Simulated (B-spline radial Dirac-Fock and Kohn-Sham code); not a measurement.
**Successive ionisation energies of nobelium: Dirac-Fock against NIST**

The computed values come from a radial finite-basis atomic code: Dirac-Fock ΔSCF + Breit + QED. Each value is the difference of the configuration-average energies of two neighbouring ions in their tabulated ground configurations. The model has no electron correlation. NIST's values refer to the lowest levels; many for high charge states are themselves semi-empirical or theoretical. Where a p, d or f shell is open in either ion the computed value averages over both j values and all terms, while the table refers to the lowest levels; that difference holds spin-orbit splitting (largest in heavy or highly charged ions), term energies where several electrons share open shells, and correlation, and it can reach 10 % or more.

```
   ion  configuration  computed (eV)    NIST (eV)         kind  NIST − computed (eV)
 No⁷⁷⁺       [Ar] 3d7        10396.4  10270 ± 120  theoretical               -126.40
 No⁷⁸⁺       [Ar] 3d6        10598.6  10470 ± 120  theoretical               -128.64
 No⁷⁹⁺       [Ar] 3d5        10802.5  10660 ± 140  theoretical               -142.51
 No⁸⁰⁺       [Ar] 3d4        11008.0  11200 ± 150  theoretical               +192.00
 No⁸¹⁺       [Ar] 3d3        11215.1  11410 ± 160  theoretical               +194.87
 No⁸²⁺       [Ar] 3d2        11423.9  11630 ± 170  theoretical               +206.12
 No⁸³⁺       [Ar] 3d1        11634.3  11840 ± 190  theoretical               +205.74
 No⁸⁴⁺   [Ne] 3s2 3p6        13004.5  12420 ± 200  theoretical               -584.49
 No⁸⁵⁺   [Ne] 3s2 3p5        13195.8  12600 ± 220  theoretical               -595.84
 No⁸⁶⁺   [Ne] 3s2 3p4        13388.3  12800 ± 240  theoretical               -588.29
 No⁸⁷⁺   [Ne] 3s2 3p3        13581.8  12980 ± 250  theoretical               -601.81
 No⁸⁸⁺   [Ne] 3s2 3p2        13776.4  15000 ± 300  theoretical              +1223.60
 No⁸⁹⁺   [Ne] 3s2 3p1        13972.1  15200 ± 300  theoretical              +1227.93
 No⁹⁰⁺       [Ne] 3s2        15628.6  15600 ± 300  theoretical                -28.57
 No⁹¹⁺       [Ne] 3s1        15838.0  15800 ± 300  theoretical                -38.03
 No⁹²⁺   [He] 2s2 2p6        33897.3  31700 ± 400  theoretical              -2197.26
 No⁹³⁺   [He] 2s2 2p5        34430.0  32200 ± 400  theoretical              -2230.01
 No⁹⁴⁺   [He] 2s2 2p4        34966.9  32700 ± 400  theoretical              -2266.86
 No⁹⁵⁺   [He] 2s2 2p3        35507.8  33200 ± 400  theoretical              -2307.83
 No⁹⁶⁺   [He] 2s2 2p2        36052.9  40500 ± 400  theoretical              +4447.07
 No⁹⁷⁺   [He] 2s2 2p1        36602.2  41200 ± 400  theoretical              +4597.83
 No⁹⁸⁺       [He] 2s2        42065.3  42100 ± 500  theoretical                +34.72
 No⁹⁹⁺       [He] 2s1        42615.0    42632 ± 6  theoretical                +17.04
No¹⁰⁰⁺            1s2       166048.8   166050 ± 7  theoretical                 +1.19
No¹⁰¹⁺            1s1       168803.2   168804 ± 7  theoretical                 +0.83
```

Task: Where in this range is the largest relative jump, and why?

Result: From No⁹⁹⁺ (42615.0 eV) to No¹⁰⁰⁺ (166048.8 eV), a factor of 3.90. The configuration goes from [He] 2s1 to 1s2, so the next electron comes out of a deeper subshell.
